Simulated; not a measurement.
Reactions of C3H9ClSi (`C[SiH](C)CCl`).

Calculated with an electronic-structure code (gas phase, PBE0-D4/def2-TZVP geometries, no zero-point term in ΔE). CCSD(T)/CBS adds triple-zeta CCSD(T) − MP2 to the extrapolated MP2 energy (def2 sets, frozen cores). This one scheme is used for every species. Double bonds are as drawn, so ΔE can hold a change between cis and trans. For Ge outer-core shells are correlated without core-valence functions, which leaves a few kJ/mol of doubt a bond. Scalar relativity is left out up to krypton. Each species was taken in one conformer, which may not be the lowest.

(1) Order these by ΔE at CCSD(T)/CBS, lowest first. (Estimate.)
A. `C[SiH](C)CCl` + difluoromethane → `C[SiH](F)CCl` + `CCF`
B. `C[SiH](C)CCl` + `N=CF` → `N=C(F)CCl` + `C[SiH2]C`
C. `C[SiH](C)CCl` + `F[CH2][GeH3]` → `C[SiH](C)[GeH3]` + `FCCCl`
D. `C[SiH](C)CCl` + `F/C=C(\F)Cl` → `C[SiH](F)CCl` + `C/C(Cl)=C/F`

Largest T1 diagnostic: 0.013, for `N=CF`.

Answers

(1) D (-52.1 kcal/mol), A (-39.6 kcal/mol), C (-5.7 kcal/mol), B (+4.9 kcal/mol).

Wall-clock times of runs on species here: PBE0-D4/def2-TZVP vibrational analysis (7 runs), 7 s to 2.4 min each. They ran on 2 threads of Arm Neoverse V1 or Arm Neoverse V2 (where recorded). Some shared hosts; development build.
